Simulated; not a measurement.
Input (PBE0/def2-SVP):

Input:
```yaml
crystal:
  periodic: [false, false, false]
  atoms:
    - {symbol: C, position_ang: [-2.22242270, 0.37209345, -0.23874821]}
    - {symbol: C, position_ang: [-0.94632448, -0.26112626, 0.23295157]}
    - {symbol: O, position_ang: [0.19165250, 0.50256983, -0.40581113]}
    - {symbol: C, position_ang: [1.39909688, 0.22359810, -0.21483914]}
    - {symbol: O, position_ang: [1.87681025, -0.71014174, 0.51736847]}
    - {symbol: H, position_ang: [-2.31943113, 0.30384028, -1.32105929]}
    - {symbol: H, position_ang: [-3.05412410, -0.16974955, 0.21508881]}
    - {symbol: H, position_ang: [-2.28309718, 1.41410436, 0.07108766]}
    - {symbol: H, position_ang: [-0.79981487, -0.16988556, 1.30981547]}
    - {symbol: H, position_ang: [-0.83660099, -1.29396637, -0.09965610]}
    - {symbol: H, position_ang: [2.13755298, 0.83842824, -0.72445119]}
    - {symbol: H, position_ang: [1.22571516, -1.26958782, 0.98053060]}
basis:
  gaussian:
    orbitals: def2-SVP
hamiltonian:
  xc: {name: PBE0}
total_charge: 1
```

Output:

```
Functional definition: PBE0
integrals: 0.04 GiB planned
1166 factors; their error is unknown
mean field: 0.36 GiB planned
mean field evaluation 1: about -7287.9128 eV, gradient 7.0e1 eV
mean field evaluation 2: about -7283.7578 eV, gradient 8.5e1 eV
mean field evaluation 4: about -7297.8625 eV, gradient 4.2e0 eV
mean field evaluation 8: about -7297.8877 eV, gradient 3.2e-1 eV
mean field evaluation 16: about -7297.8848 eV, gradient 5.6e-5 eV
mean field -7297.88482663 eV, -268.1923206948 hartree, gradient 5.6e-5 eV, S^2 0.000000; 0 other end points of the search recorded, 0 dependent functions left out
reference -7297.88485147 eV, -268.1923216076 hartree; 20, 20 occupied and 85, 85 virtual orbitals, 1166 factors
Total energy: -7297.88485147 eV, -268.1923216076 hartree
```

It need not be the lowest isomer of its formula.
